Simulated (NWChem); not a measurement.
System: C$_{4}$H$_{4}$BN; SMILES C#CB1C=NC1

Input file for NWChem:

```
start job
memory heap 200 mb stack 900 mb global 1100 mb
geometry units angstroms noautoz
  C      0.054770    -2.760742     0.198967
  C      0.026499    -1.561016    -0.012349
  B     -0.020866    -0.077502    -0.329547
  C      1.043808     1.020002    -0.219100
  N      0.176026     1.678791     0.492376
  C     -1.083529     1.052362    -0.017492
  H      0.079283    -3.819576     0.387572
  H      2.117278     1.241524    -0.210805
  H     -1.468906     1.633522    -0.863856
  H     -1.864824     0.914949     0.744228
end
basis spherical
  * library pcseg-1
end
dft
  xc xpbe96 cpbe96
  iterations 150
  mulliken
end
task dft energy
```

Output (shortened):

```
             Northwest Computational Chemistry Package (NWChem) 7.3.0
             --------------------------------------------------------

 C1  symmetry detected

                             Geometry "geometry" -> ""
                             -------------------------

 Output coordinates in angstroms (scale by  1.889725989 to convert to a.u.)

  No.       Tag          Charge          X              Y              Z
 ---- ---------------- ---------- -------------- -------------- --------------
    1 C                    6.0000     0.02734738    -2.70667391     0.16540747
    2 C                    6.0000     0.01628042    -1.50711288    -0.04843135
    3 B                    5.0000    -0.00672673    -0.02382035    -0.36934524
    4 C                    6.0000     1.05537364     1.06894331    -0.20184994
    5 N                    7.0000     0.15294776     1.73264332     0.46025009
    6 C                    6.0000    -1.07964515     1.11131086    -0.11726023
    7 H                    1.0000     0.03656194    -3.76535751     0.35621183
    8 H                    1.0000     2.12779045     1.28555891    -0.13492816
    9 H                    1.0000    -1.41532224     1.69310414    -0.98411193
   10 H                    1.0000    -1.90216858     0.97848870     0.60060817

 Effective nuclear repulsion energy (a.u.)     170.7142626752

  pbe96 is a nonlocal functional; adding pw91lda local functional.

                                 NWChem DFT Module
                                 -----------------

 Summary of "ao basis" -> "ao basis" (spherical)
 ------------------------------------------------------------------------------
       Tag                 Description            Shells   Functions and Types
 ---------------- ------------------------------  ------  ---------------------
 C                          pcseg-1                  6       14   3s2p1d
 B                          pcseg-1                  6       14   3s2p1d
 N                          pcseg-1                  6       14   3s2p1d
 H                          pcseg-1                  3        5   2s1p

            General Information
            -------------------
          SCF calculation type: DFT
          Wavefunction type:  closed shell.
          No. of atoms     :    10
          No. of electrons :    40
           Alpha electrons :    20
            Beta electrons :    20
          Charge           :     0
          Spin multiplicity:     1
          Use of symmetry is: off; symmetry adaption is: off
          Maximum number of iterations: 150
          AO basis - number of functions:   104
                     number of shells:    48
          Convergence on energy requested:  1.00D-06
          Convergence on density requested:  1.00D-05
          Convergence on gradient requested:  5.00D-04

              XC Information
              --------------
          PerdewBurkeErnzerhof Exchange Functional  1.000
            Perdew 1991 LDA Correlation Functional  1.000 local
           PerdewBurkeErnz. Correlation Functional  1.000 non-local

             Grid Information
             ----------------
          Grid used for XC integration:  medium
          Radial quadrature: Mura-Knowles
          Angular quadrature: Lebedev.
          Tag              B.-S. Rad. Rad. Pts. Rad. Cut. Ang. Pts.
          ---              ---------- --------- --------- ---------
          C                   0.70       49          13.0       434
          B                   0.85       49          11.0       434
          N                   0.65       49          13.0       434
          H                   0.35       45          14.0       434
          Grid pruning is: on
          Number of quadrature shells:   474
          Spatial weights used:  Erf1

      Superposition of Atomic Density Guess
      -------------------------------------

 Sum of atomic energies:        -231.39961811

      Non-variational initial energy
      ------------------------------

 Total energy =    -234.798142
 1-e energy   =    -647.463686
 2-e energy   =     241.951281
 HOMO         =      -0.290820
 LUMO         =      -0.080511

     ---------------------------------------------
      Total Density - Mulliken Population Analysis
     ---------------------------------------------

    Atom       Charge   Shell Charges
 -----------   ------   -------------------------------------------------------
    1 C    6     6.13   2.00  0.81  0.73  1.87  0.69  0.03
    2 C    6     6.27   2.00  0.83  0.58  2.02  0.82  0.03
    3 B    5     4.47   2.00  0.76  0.27  1.31  0.08  0.06
    4 C    6     5.98   2.00  0.82  0.56  1.85  0.71  0.05
    5 N    7     7.47   2.00  0.91  0.84  2.29  1.40  0.04
    6 C    6     6.33   2.00  0.80  0.48  2.02  1.00  0.04
    7 H    1     0.84   0.64  0.19  0.02
    8 H    1     0.85   0.69  0.15  0.02
    9 H    1     0.81   0.69  0.10  0.02
   10 H    1     0.84   0.70  0.12  0.02

   convergence    iter        energy       DeltaE   RMS-Dens  Diis-err
 ---------------- ----- ----------------- --------- --------- ---------
 d= 0,ls=0.0,diis     1   -233.8947491343 -4.05D+02  1.27D-02  5.55D-01
 d= 0,ls=0.0,diis     2   -233.8669258016  2.78D-02  1.01D-02  7.18D-01
 d= 0,ls=0.0,diis     3   -233.8866655684 -1.97D-02  5.29D-03  6.09D-01
 d= 0,ls=0.0,diis     4   -233.9574411507 -7.08D-02  1.61D-03  2.78D-02
 d= 0,ls=0.0,diis     5   -233.9608322515 -3.39D-03  6.28D-04  4.12D-03
  Resetting Diis
 d= 0,ls=0.0,diis     6   -233.9611471138 -3.15D-04  3.23D-04  2.58D-03
 d= 0,ls=0.0,diis     7   -233.9614586383 -3.12D-04  3.14D-04  1.06D-04
 d= 0,ls=0.0,diis     8   -233.9613658670  9.28D-05  2.21D-04  7.78D-04
 d= 0,ls=0.0,diis     9   -233.9614708164 -1.05D-04  3.97D-05  3.48D-05
 d= 0,ls=0.0,diis    10   -233.9614753578 -4.54D-06  7.47D-06  6.99D-07
 d= 0,ls=0.0,diis    11   -233.9614754402 -8.23D-08  2.77D-06  1.33D-07

         Total DFT energy =     -233.961475440167
      One electron energy =     -652.270629461938
           Coulomb energy =      281.312886532870
    Exchange-Corr. energy =      -33.717995186325
 Nuclear repulsion energy =      170.714262675225

 Numeric. integr. density =       40.000004229503

                       DFT Final Molecular Orbital Analysis
                       ------------------------------------

 Vector   18  Occ=2.000000D+00  E=-2.735399D-01
              MO Center=  3.5D-02, -1.5D+00,  7.6D-02, r^2= 3.0D+00
   Bfn.  Coefficient  Atom+Function         Bfn.  Coefficient  Atom+Function
  ----- ------------  ---------------      ----- ------------  ---------------
    20      0.385715   2 C  pz                6      0.383317   1 C  pz
    23      0.206795   2 C  pz                9      0.200360   1 C  pz
    62     -0.185378   5 N  pz               65     -0.123981   5 N  pz
    34      0.117405   3 B  pz               19      0.114388   2 C  py
    48     -0.085550   4 C  pz               22      0.080203   2 C  py

 Vector   19  Occ=2.000000D+00  E=-2.512604D-01
              MO Center= -1.6D-02, -1.6D+00,  1.9D-02, r^2= 3.1D+00
   Bfn.  Coefficient  Atom+Function         Bfn.  Coefficient  Atom+Function
  ----- ------------  ---------------      ----- ------------  ---------------
     4      0.427058   1 C  px               18      0.366626   2 C  px
     7      0.250103   1 C  px               21      0.194856   2 C  px
    75     -0.163599   6 C  py               32     -0.147353   3 B  px
    47      0.142404   4 C  py               73      0.124615   6 C  s
    45     -0.123113   4 C  s                78     -0.106333   6 C  py

 Vector   20  Occ=2.000000D+00  E=-2.199924D-01
              MO Center=  1.3D-01,  1.2D+00,  1.2D-01, r^2= 2.7D+00
   Bfn.  Coefficient  Atom+Function         Bfn.  Coefficient  Atom+Function
  ----- ------------  ---------------      ----- ------------  ---------------
    61      0.350695   5 N  py               62      0.294910   5 N  pz
    31      0.291211   3 B  s                64      0.289494   5 N  py
    65      0.237932   5 N  pz               75     -0.217628   6 C  py
    48     -0.188054   4 C  pz               59      0.168482   5 N  s
    34     -0.163226   3 B  pz               33      0.151180   3 B  py

 Vector   21  Occ=0.000000D+00  E=-1.054712D-01
              MO Center=  1.7D-01,  9.3D-02, -4.6D-02, r^2= 4.2D+00
   Bfn.  Coefficient  Atom+Function         Bfn.  Coefficient  Atom+Function
  ----- ------------  ---------------      ----- ------------  ---------------
    34      0.378823   3 B  pz               61      0.372774   5 N  py
    64      0.361539   5 N  py                9     -0.320675   1 C  pz
     6     -0.277723   1 C  pz               31     -0.244762   3 B  s
    37      0.235078   3 B  pz                3      0.200985   1 C  s
    62     -0.186843   5 N  pz               65     -0.187436   5 N  pz

 Vector   22  Occ=0.000000D+00  E=-6.362487D-02
              MO Center=  3.9D-01,  2.8D-01, -1.7D-01, r^2= 4.4D+00
   Bfn.  Coefficient  Atom+Function         Bfn.  Coefficient  Atom+Function
  ----- ------------  ---------------      ----- ------------  ---------------
    51      0.440065   4 C  pz               48      0.388074   4 C  pz
     9      0.300816   1 C  pz               96     -0.290638   9 H  s
    50     -0.283225   4 C  py               37     -0.274031   3 B  pz
    73      0.266567   6 C  s                65     -0.263049   5 N  pz
    62     -0.258777   5 N  pz               34     -0.248108   3 B  pz

 Vector   23  Occ=0.000000D+00  E=-1.299200D-02
              MO Center=  4.1D-02, -1.7D+00,  1.9D-02, r^2= 3.4D+00
   Bfn.  Coefficient  Atom+Function         Bfn.  Coefficient  Atom+Function
  ----- ------------  ---------------      ----- ------------  ---------------
     7      0.665067   1 C  px               21     -0.623373   2 C  px
     4      0.418257   1 C  px               18     -0.418971   2 C  px
    45      0.337195   4 C  s                73     -0.289021   6 C  s
    50     -0.172570   4 C  py               35     -0.167740   3 B  px
    47     -0.163508   4 C  py               91     -0.141203   8 H  s

     ---------------------------------------------
      Total Density - Mulliken Population Analysis
     ---------------------------------------------

    Atom       Charge   Shell Charges
 -----------   ------   -------------------------------------------------------
    1 C    6     6.23   1.99  0.75  0.75  2.04  0.68  0.02
    2 C    6     5.96   1.99  0.76  0.56  2.05  0.57  0.02
    3 B    5     4.72   1.99  0.69  0.21  1.63  0.14  0.05
    4 C    6     6.04   1.99  0.77  0.54  2.06  0.63  0.05
    5 N    7     7.28   2.00  0.89  0.86  2.31  1.19  0.04
    6 C    6     6.18   1.99  0.75  0.44  2.13  0.83  0.04
    7 H    1     0.94   0.74  0.18  0.02
    8 H    1     0.91   0.76  0.13  0.02
    9 H    1     0.86   0.75  0.09  0.02
   10 H    1     0.88   0.76  0.11  0.02

     -------------------------------------------
      Total Density - Lowdin Population Analysis
     -------------------------------------------

    Atom       Charge   Shell Charges
 -----------   ------   -------------------------------------------------------
    1 C    6     6.05   1.98  0.60  0.41  1.86  1.15  0.05
    2 C    6     6.08   1.99  0.61  0.40  1.88  1.16  0.05
    3 B    5     5.00   1.98  0.47  0.30  1.53  0.60  0.13
    4 C    6     6.01   1.98  0.59  0.39  1.91  1.02  0.11
    5 N    7     7.05   1.99  0.78  0.56  2.18  1.46  0.07
    6 C    6     6.10   1.98  0.56  0.37  1.96  1.13  0.09
    7 H    1     0.92   0.62  0.24  0.06
    8 H    1     0.94   0.65  0.23  0.05
    9 H    1     0.92   0.65  0.22  0.05
   10 H    1     0.93   0.66  0.23  0.05

     Multipole analysis of the density
     ---------------------------------

     L   x y z        total         alpha         beta         nuclear
     -   - - -        -----         -----         ----         -------
     0   0 0 0     -0.000000    -20.000000    -20.000000     40.000000

     1   1 0 0      0.051674      0.025837      0.025837      0.000000
     1   0 1 0     -0.382228     -0.191114     -0.191114     -0.000000
     1   0 0 1     -0.281419     -0.140710     -0.140710     -0.000000

     2   2 0 0    -24.423679    -55.059164    -55.059164     85.694649
     2   1 1 0     -0.040112      1.453795      1.453795     -2.947702
     2   1 0 1     -0.148272     -0.047939     -0.047939     -0.052393
     2   0 2 0    -23.252355   -212.538853   -212.538853    401.825352
     2   0 1 1     -2.715844      0.948721      0.948721     -4.613286
     2   0 0 2    -27.205102    -21.002477    -21.002477     14.799851
```

Level: PBE/pcseg-1. Geometry: optimised at PBE0/def2-SVP.
